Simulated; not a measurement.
Ag(tmeda)(cat) (C12H20AgN2O2). The state is a doublet with charge 0. Geometry PBE-D4/def2-SVP; atoms count from 1.

```xyz
37

Ag   -0.397    0.248   -0.628
C    -2.783    2.163   -0.064
C    -3.523   -0.046   -0.682
C    -2.627    0.334    1.536
C    -1.412    0.759    2.367
C    -0.033   -1.253    2.233
C     1.021    0.914    2.288
C     2.066   -1.311   -1.553
C     3.153   -2.227   -1.773
C     4.185   -1.921   -2.648
C     4.202   -0.678   -3.353
C     3.187    0.251   -3.179
C     2.093   -0.004   -2.287
N    -2.552    0.721    0.113
N    -0.167    0.163    1.894
O     1.099   -1.576   -0.763
O     1.162    0.858   -2.099
H    -3.803    2.459    0.287
H    -2.684    2.428   -1.133
H    -2.033    2.748    0.499
H    -4.574    0.146   -0.350
H    -3.313   -1.128   -0.590
H    -3.436    0.234   -1.749
H    -2.731   -0.770    1.574
H    -3.552    0.754    2.005
H    -1.622    0.508    3.440
H    -1.301    1.863    2.329
H     0.112   -1.409    3.332
H     0.817   -1.687    1.673
H    -0.936   -1.814    1.920
H     1.190    0.906    3.396
H     1.911    0.473    1.798
H     0.935    1.967    1.954
H     3.123   -3.182   -1.226
H     5.003   -2.642   -2.806
H     5.033   -0.461   -4.043
H     3.186    1.214   -3.714
```

In the def2 sets Ag takes a core potential; there is no spin–orbit coupling. Single mean-field runs in def2-TZVP are fitted with def2-universal-jkfit.

Q: Estimate the Mulliken populations of the heavy atoms from the PBE0/def2-TZVP orbitals of the program.

A: 
```json
{"atom": "Ag1", "charge (e)": "0.35", "spin (α − β)": "0.00", "d electrons": "9.92"}
{"atom": "C2", "charge (e)": "-0.29", "spin (α − β)": "0.00", "d electrons": "–"}
{"atom": "C3", "charge (e)": "-0.27", "spin (α − β)": "0.00", "d electrons": "–"}
{"atom": "C4", "charge (e)": "-0.16", "spin (α − β)": "0.00", "d electrons": "–"}
{"atom": "C5", "charge (e)": "-0.16", "spin (α − β)": "0.00", "d electrons": "–"}
{"atom": "C6", "charge (e)": "-0.28", "spin (α − β)": "0.00", "d electrons": "–"}
{"atom": "C7", "charge (e)": "-0.29", "spin (α − β)": "0.00", "d electrons": "–"}
{"atom": "C8", "charge (e)": "0.30", "spin (α − β)": "0.13", "d electrons": "–"}
{"atom": "C9", "charge (e)": "-0.25", "spin (α − β)": "0.02", "d electrons": "–"}
{"atom": "C10", "charge (e)": "-0.10", "spin (α − β)": "0.11", "d electrons": "–"}
{"atom": "C11", "charge (e)": "-0.10", "spin (α − β)": "0.13", "d electrons": "–"}
{"atom": "C12", "charge (e)": "-0.23", "spin (α − β)": "0.00", "d electrons": "–"}
{"atom": "C13", "charge (e)": "0.34", "spin (α − β)": "0.14", "d electrons": "–"}
{"atom": "N14", "charge (e)": "-0.21", "spin (α − β)": "0.00", "d electrons": "–"}
{"atom": "N15", "charge (e)": "-0.18", "spin (α − β)": "0.00", "d electrons": "–"}
{"atom": "O16", "charge (e)": "-0.51", "spin (α − β)": "0.25", "d electrons": "–"}
{"atom": "O17", "charge (e)": "-0.52", "spin (α − β)": "0.23", "d electrons": "–"}
```
Mulliken values depend strongly on the basis.

Q: Where does the spin sit?

A: Summed by element: Ag 0.00, C 0.54, N 0.00, O 0.48, H -0.02, of 1 unpaired in all. Largest on single atoms: O16 0.25, O17 0.23, C13 0.14.

Q: And the Mayer bond orders between heavy atoms (over 0.3)?

A: Ag1–N14 0.33 (2.33 Å); Ag1–O17 0.35 (2.23 Å); C2–N14 0.92 (1.47 Å); C3–N14 0.93 (1.47 Å); C4–C5 1.01 (1.53 Å); C4–N14 0.94 (1.48 Å); C5–N15 0.97 (1.46 Å); C6–N15 0.92 (1.46 Å); C7–N15 0.95 (1.46 Å); C8–C9 1.28 (1.44 Å); C8–C13 1.05 (1.50 Å); C8–O16 1.37 (1.28 Å); C9–C10 1.56 (1.39 Å); C10–C11 1.26 (1.43 Å); C11–C12 1.56 (1.39 Å); C12–C13 1.30 (1.43 Å); C13–O17 1.31 (1.28 Å).
